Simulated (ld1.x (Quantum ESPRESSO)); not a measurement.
## Pseudopotential generation for molybdenum: TM, PBE, fully relativistic.

ld1.x (Quantum ESPRESSO) 7.5 was run on this input:

```
&input
   title='Mo', zed=42., rel=2, dft='PBE', iswitch=3,
   config='[Kr] 4d5 5s0 5p0', rel_dist='average',
   nld=5, rlderiv=3.50, eminld=-3.0, emaxld=5.0, deld=0.02
 /
 &inputp
   pseudotype=2, tm=.true., lloc=1,
   nlcc=.true.,
   file_pseudopw='Mo.UPF', file_wfcaegen='ae.wfc', file_wfcncgen='nc.wfc', file_beta='beta', file_chi='chi'
 /
3
5S  1  0   0.00   0.00  2.60  2.60  0.0
4D  3  2   5.00   0.00  2.35  2.35  0.0
5P  2  1   0.00   0.00  3.20  3.20  0.0
 &test
   configts(1)='4d5 5s0 5p0'
 /
```

Command:

```bash
ld1.x < Mo.in > Mo.out
```

Resulting log (shortened: banner, matrices, multipoles, cross overlaps and the repeated all-electron block are left out):

```
Program LD1 v.7.5
     --------------------------- All-electron run ----------------------------

     Mo
     dirac relativistic calculation

     atomic number is 42.00
     dft =PBE   lsd =0 sic =0 latt =0  beta=0.20 tr2=1.0E-14
     Exchange-correlation= PBE
                           (   1   4   3   4   0   0   0)
     mesh =1229 r(mesh) = 100.71859 a.u. xmin = -7.00 dx = 0.01250
     1 Ry =  13.60569312 eV, c = 137.03599908

     n l j   nl                  e(Ry)          e(Ha)          e(eV)
     Spin orbit split results
     1 0 0.5 1S 1( 2.00)     -1456.7377      -728.3689    -19819.9264
     2 0 0.5 2S 1( 2.00)      -206.1182      -103.0591     -2804.3813
     2 1 0.5 2P 1( 2.00)      -189.6520       -94.8260     -2580.3474
     2 1 1.5 2P 1( 4.00)      -181.8197       -90.9099     -2473.7835
     3 0 0.5 3S 1( 2.00)       -35.4947       -17.7474      -482.9306
     3 1 0.5 3P 1( 2.00)       -29.2295       -14.6147      -397.6869
     3 1 1.5 3P 1( 4.00)       -27.9400       -13.9700      -380.1433
     4 0 0.5 4S 1( 2.00)        -5.2244        -2.6122       -71.0811
     4 1 0.5 4P 1( 2.00)        -3.4518        -1.7259       -46.9638
     4 1 1.5 4P 1( 4.00)        -3.2699        -1.6350       -44.4898
     3 2 1.5 3D 1( 4.00)       -16.8674        -8.4337      -229.4921
     3 2 2.5 3D 1( 6.00)       -16.6233        -8.3116      -226.1709
     4 2 1.5 4D 1( 2.00)        -0.7749        -0.3875       -10.5436
     4 2 2.5 4D 1( 3.00)        -0.7591        -0.3796       -10.3284
     5 0 0.5 5S 1( 0.00)        -0.7223        -0.3612        -9.8274
     5 1 0.5 5P 1( 0.00)        -0.4430        -0.2215        -6.0271
     5 1 1.5 5P 1( 0.00)        -0.4302        -0.2151        -5.8527
     Averaged results
     1 0     1S 1( 2.00)     -1456.7377      -728.3689    -19819.9264
     2 0     2S 1( 2.00)      -206.1182      -103.0591     -2804.3813
     2 1     2P 1( 6.00)      -184.4305       -92.2152     -2509.3048
     3 0     3S 1( 2.00)       -35.4947       -17.7474      -482.9306
     3 1     3P 1( 6.00)       -28.3698       -14.1849      -385.9912
     4 0     4S 1( 2.00)        -5.2244        -2.6122       -71.0811
     4 1     4P 1( 6.00)        -3.3306        -1.6653       -45.3144
     3 2     3D 1(10.00)       -16.7209        -8.3604      -227.4994
     4 2     4D 1( 5.00)        -0.7655        -0.3827       -10.4145
     5 0     5S 1( 0.00)        -0.7223        -0.3612        -9.8274
     5 1     5P 1( 0.00)        -0.4344        -0.2172        -5.9108

     final scf error:  8.7E-15 reached in  27 iterations

     Etot =   -8097.903455 Ry,   -4048.951727 Ha, -110177.589348 eV

     Ekin =    8396.970737 Ry,    4198.485368 Ha,  114246.607008 eV
     Encl =  -19545.635771 Ry,   -9772.817885 Ha, -265931.922190 eV
     Eh   =    3297.876712 Ry,    1648.938356 Ha,   44869.898496 eV
     Exc  =    -247.115133 Ry,    -123.557566 Ha,   -3362.172661 eV

     normalization and overlap integrals

     s(1S/1S) =  1.000000  <r> =   0.0352  <r2> =    0.0017  r(max) =   0.0229
     s(2S/2S) =  1.000000  <r> =   0.1534  <r2> =    0.0278  r(max) =   0.1303
     s(2P/2P) =  1.000000  <r> =   0.1308  <r2> =    0.0210  r(max) =   0.1015
     s(2P/2P) =  1.000000  <r> =   0.1353  <r2> =    0.0224  r(max) =   0.1054
     s(3S/3S) =  1.000000  <r> =   0.4287  <r2> =    0.2106  r(max) =   0.3819
     s(3P/3P) =  1.000000  <r> =   0.4233  <r2> =    0.2088  r(max) =   0.3724
     s(3P/3P) =  1.000000  <r> =   0.4339  <r2> =    0.2191  r(max) =   0.3819
     s(4S/4S) =  1.000000  <r> =   1.1087  <r2> =    1.3944  r(max) =   0.9874
     s(4P/4P) =  1.000000  <r> =   1.2179  <r2> =    1.7027  r(max) =   1.0511
     s(4P/4P) =  1.000000  <r> =   1.2491  <r2> =    1.7916  r(max) =   1.0777
     s(3D/3D) =  1.000000  <r> =   0.4132  <r2> =    0.2055  r(max) =   0.3206
     s(3D/3D) =  1.000000  <r> =   0.4167  <r2> =    0.2088  r(max) =   0.3246
     s(4D/4D) =  1.000000  <r> =   1.8790  <r2> =    4.3348  r(max) =   1.3666
     s(4D/4D) =  1.000000  <r> =   1.9017  <r2> =    4.4430  r(max) =   1.3838
     s(5S/5S) =  1.000000  <r> =   3.2678  <r2> =   12.1108  r(max) =   2.7866
     s(5P/5P) =  1.000000  <r> =   4.1216  <r2> =   19.3440  r(max) =   3.4898
     s(5P/5P) =  1.000000  <r> =   4.2152  <r2> =   20.2128  r(max) =   3.5781

     ------------------------ End of All-electron run ------------------------

     --------------------- Generating NC pseudopotential ---------------------

      Generating local pot.: lloc=1, j= 0.50, matching radius rcloc =   3.2000

      Generating local pot.: lloc=1, j= 1.50, matching radius rcloc =   3.2000

      Computing core charge for nlcc:

       r > 1.42 : true rho core
       r < 1.42 : rho core = a sin(br)/r    a=   7.03  b=   1.79

      Integrated core pseudo-charge :   8.04

     Fully relativistic calculation: |psi|^2

     Wfc 5S LC norm =  0.99996338 SC norm =  0.00003486 missing  0.00000176

     Wfc 4D LC norm =  0.99988845 SC norm =  0.00011153 missing  0.00000003

     Wfc 4D LC norm =  0.99989080 SC norm =  0.00010826 missing  0.00000095

      Wfc   5S  rcut= 2.618  Using Troullier-Martins method

      Wfc   4D  rcut= 2.369  Using Troullier-Martins method

      Wfc   4D  rcut= 2.369  Using Troullier-Martins method

     ------------------- End of pseudopotential generation -------------------

     Computing logarithmic derivative in   3.51170
     Computing logarithmic derivative in   3.51170
     Computing the partial wave expansion
     R is outside the sphere for l=    0 j= 0.50
       no projector for channel:   1
       no projector for channel:   1
     R is outside the sphere for l=    2 j= 1.50
     R is outside the sphere for l=    2 j= 2.50

     ---------------------- Testing the pseudopotential ----------------------

     Mo
     dirac relativistic calculation

     atomic number is 42.00   valence charge is  6.00
     dft =PBE   lsd =0 sic =0 latt =0  beta=0.20 tr2=1.0E-14
     mesh =1229 r(mesh) = 100.71859 xmin = -7.00 dx = 0.01250

     n l  j  nl             e AE (Ry)       e PS (Ry)    De AE-PS (Ry)
     3 2 1.5 4D   1( 2.00)       -0.77494       -0.77494       -0.00000
     3 2 2.5 4D   1( 3.00)       -0.75912       -0.75913        0.00000
     1 0 0.5 5S   1( 0.00)       -0.72230       -0.72231        0.00000
     2 1 0.5 5P   1( 0.00)       -0.44298       -0.43429       -0.00869  !
     2 1 1.5 5P   1( 0.00)       -0.43016       -0.43429        0.00413

     eps = 1.4E-15  iter =  7

     Etot =   -8097.903455 Ry,   -4048.951727 Ha, -110177.589348 eV
     Etotps =   -24.973747 Ry,     -12.486873 Ha,    -339.785137 eV

     Ekin =      18.184161 Ry,       9.092081 Ha,     247.408118 eV
     Encl =     -21.252953 Ry,     -10.626476 Ha,    -289.161151 eV
     Ehrt =      11.974432 Ry,       5.987216 Ha,     162.920441 eV
     Ecxc =     -15.016640 Ry,      -7.508320 Ha,    -204.311798 eV
     (Ecc =      -9.609279 Ry,      -4.804639 Ha,    -130.740897 eV)
     Epseu=     -18.862747 Ry,      -9.431374 Ha,    -256.640748 eV

     ---------------------- End of pseudopotential test ----------------------
```

Generation and configuration tests took about 1.5 s on one core of a shared server CPU.
